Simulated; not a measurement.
Results of a calculation; reference values are marked as such.
All-electron atom: the tungsten ion W4+ in [Kr] 4d10 4f14 5s2 5p5 5d2 5f1 (not the ground configuration). Code: a radial shooting solver on a logarithmic mesh with Libxc functionals. Model: Dirac Kohn-Sham, LDA (Slater exchange, VWN5 correlation), spin-unpolarised, spherical densities, finite nucleus; open shells fill j = l - 1/2 first; Fermi nuclear charge, rms radius 5.3658 fm.

Normalised radial functions P(r) = r R(r) (large component), r in bohr:

| r | 4f5/2 | 4f7/2 | 6s1/2 |
|---|---|---|---|
| 0.001455 | 0.0000 | 0.0000 | 0.0388 |
| 0.001988 | 0.0000 | 0.0000 | 0.0482 |
| 0.002694 | 0.0000 | 0.0000 | 0.0584 |
| 0.003651 | 0.0000 | 0.0000 | 0.0692 |
| 0.004949 | 0.0000 | 0.0000 | 0.0790 |
| 0.006707 | 0.0000 | 0.0000 | 0.0855 |
| 0.00909 | 0.0001 | 0.0001 | 0.0849 |
| 0.01242 | 0.0002 | 0.0002 | 0.0718 |
| 0.01683 | 0.0006 | 0.0005 | 0.0415 |
| 0.02281 | 0.0018 | 0.0016 | -0.0082 |
| 0.03091 | 0.0051 | 0.0046 | -0.0704 |
| 0.04189 | 0.0140 | 0.0128 | -0.1232 |
| 0.05678 | 0.0362 | 0.0338 | -0.1288 |
| 0.07695 | 0.0876 | 0.0830 | -0.0534 |
| 0.1051 | 0.1984 | 0.1900 | 0.0912 |
| 0.1425 | 0.3941 | 0.3810 | 0.1911 |
| 0.1931 | 0.6861 | 0.6684 | 0.1135 |
| 0.2617 | 1.0207 | 1.0015 | -0.1290 |
| 0.3546 | 1.2668 | 1.2515 | -0.2776 |
| 0.4806 | 1.2920 | 1.2859 | -0.0857 |
| 0.6566 | 1.0759 | 1.0802 | 0.3059 |
| 0.8899 | 0.7382 | 0.7491 | 0.4189 |
| 1.206 | 0.4086 | 0.4202 | 0.0428 |
| 1.635 | 0.1741 | 0.1822 | -0.5280 |
| 2.215 | 0.0525 | 0.0562 | -0.7842 |
| 3.002 | 0.0098 | 0.0109 | -0.5742 |
| 4.102 | 0.0009 | 0.0010 | -0.2174 |
| 5.559 | 0.0000 | 0.0000 | -0.0394 |
| 7.534 | 0.0000 | 0.0000 | -0.0027 |
| 10.21 | 0.0000 | 0.0000 | -0.0001 |

4f5/2: eigenvalue -86.867 eV, 0 radial nodes, <r> = 0.596 bohr, 90 % of the charge inside 0.985 bohr. 4f7/2: eigenvalue -84.605 eV, 0 radial nodes, <r> = 0.605 bohr, 90 % of the charge inside 1.00 bohr. 6s1/2 (empty): eigenvalue -41.911 eV, 5 radial nodes at r = 0.0218, 0.0871, 0.225, 0.515, 1.23 bohr, <r> = 2.38 bohr, 90 % of the charge inside 3.36 bohr.

Timing: the run behind this needed 0.17 s (wall time) on one thread (processor not recorded).
